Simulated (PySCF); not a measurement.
Here is a job for PySCF.
```python
from pyscf import gto, scf, mp

mol = gto.M(
    atom='''
C    -2.772247    0.548152    0.347801
O    -1.868187   -0.242355   -0.237076
C    -0.532281   -0.109779   -0.099674
C     0.240224   -1.053016   -0.795637
C     1.613883   -1.013450   -0.727529
C     2.251819   -0.039486    0.030513
C     1.493936    0.893979    0.718477
C     0.114353    0.870179    0.662288
H    -3.788085    0.293370    0.128933
H    -2.511376    1.358359    0.997767
H    -0.272205   -1.802074   -1.379162
H     2.196789   -1.744832   -1.267321
H     3.329081   -0.009940    0.082951
H     1.983664    1.654407    1.309182
H    -0.450498    1.610078    1.206822
''',
    basis='cc-pvdz',
    charge=0,
    spin=1,
    verbose=3,
)

mf = scf.UHF(mol)
mf.kernel()

pt = mp.MP2(mf, frozen=8)
pt.kernel()
print('E(MP2) = %.10f' % pt.e_tot)
```

Q: What SCF-reference Mulliken (on the basis functions themselves) charges in atom order does MP2/cc-pVDZ in PySCF give?

A: C1 0.07, O2 -0.39, C3 0.20, C4 -0.03, C5 0.01, C6 -0.04, C7 0.01, C8 -0.07, H9 0.05, H10 0.05, H11 0.03, H12 0.02, H13 0.02, H14 0.02, H15 0.03

Q: What MP2 correlation energy does MP2/cc-pVDZ give?

A: -1.0722 Eh

Q: What is the computed nuclear repulsion energy (MP2/cc-pVDZ)?

A: 336.7037 Eh

Q: What is the computed SCF-reference <S^2> (MP2/cc-pVDZ)?

A: 0.779

Q: Estimate the SCF-reference HOMO energy that MP2/cc-pVDZ returns for this input.

A: -7.87 eV

These values belong to the state on which the SCF converged, which isn't shown to be the lowest.
